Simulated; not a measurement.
Reactions of `[CH3][GeH2][AlH][C]#N`.

Calculated with an electronic-structure code (gas phase, PBE0-D4/def2-TZVP geometries, no zero-point term in ΔE). CCSD(T)/CBS is the MP2 limit (def2-TZVPP, def2-QZVPP) plus CCSD(T) − MP2 in def2-TZVPP, frozen cores. This one scheme is used for every species, atoms too. Open shells (•) are unrestricted, without spin–orbit coupling. Spin–orbit coupling would lower the free atoms: a little for Al, C; clearly for Ge. Elements past krypton have def2 core potentials. For Ge, I, Te outer-core shells are correlated without core-valence functions, so the limit isn't a true one: a few kJ/mol of doubt a bond, and 10 to 20 or more in all where bonds break to atoms. Scalar relativity is left out up to krypton. Each species was taken in one conformer, which may not be the lowest.

| reaction | CCSD/CBS(def2) (eV) |
| --- | --- |
| `[CH3][GeH2][AlH][C]#N` + `C[SiH2]O` → `C[SiH2][O][GeH2][CH3]` + `N#[C][AlH2]` | -0.20 |
| `[CH3][GeH2][AlH][C]#N` → Al• + 2 C• + Ge• + 6 H• + N• | 39.34 |
| `[CH3][GeH2][AlH][C]#N` + H₂Te → `[CH3][GeH2][TeH]` + `N#[C][AlH2]` | -0.46 |
| `[CH3][GeH2][AlH][C]#N` + HI → `[CH3][GeH2][I]` + `N#[C][AlH2]` | -0.69 |
| `[CH3][GeH2][AlH][C]#N` + CH₄ → `[CH3][AlH][C]#N` + `[CH3][GeH3]` | 0.27 |
| `[CH3][GeH2][AlH][C]#N` + `CI` → `[CH3][GeH2][I]` + `[CH3][AlH][C]#N` | -1.22 |
| `[CH3][GeH2][AlH][C]#N` + H₂S → `[CH3][GeH2][SH]` + `N#[C][AlH2]` | -0.22 |
| `[CH3][GeH2][AlH][C]#N` + difluoromethane → `N#[C][AlH2]` + `[CH3][GeH2][CH](F)F` | 0.68 |
| `[CH3][GeH2][AlH][C]#N` + HCl → `[CH3][GeH2][AlH][Cl]` + `C#N` | -1.01 |
| `[CH3][GeH2][AlH][C]#N` + H₂O → `N#[C][AlH][OH]` + `[CH3][GeH3]` | -1.18 |

(1) Give the CCSD(T)/CBS values in the same order. (Best estimate.)

Largest T1 diagnostic: 0.018, for Al•.

Answers

(1) Computed: -0.19, 40.01, -0.46, -0.67, 0.28, -1.20, -0.21, 0.67, -1.00, -1.16 eV.

Wall times of runs on species here (2 to 15 atoms): PBE0-D4/def2-TZVPP single point (21 runs), 0.2 to 6 s each on 2 to 4 threads, plus one NVIDIA H100 GPU for one of the runs; PBE0-D4/def2-TZVP vibrational analysis (18 runs), 0.8 s to 2.4 min each on 2 to 4 threads. They ran on various AMD EPYC, Arm Neoverse and Intel Xeon processors (where recorded). Some hosts and some GPUs were shared, and the program was a development build.
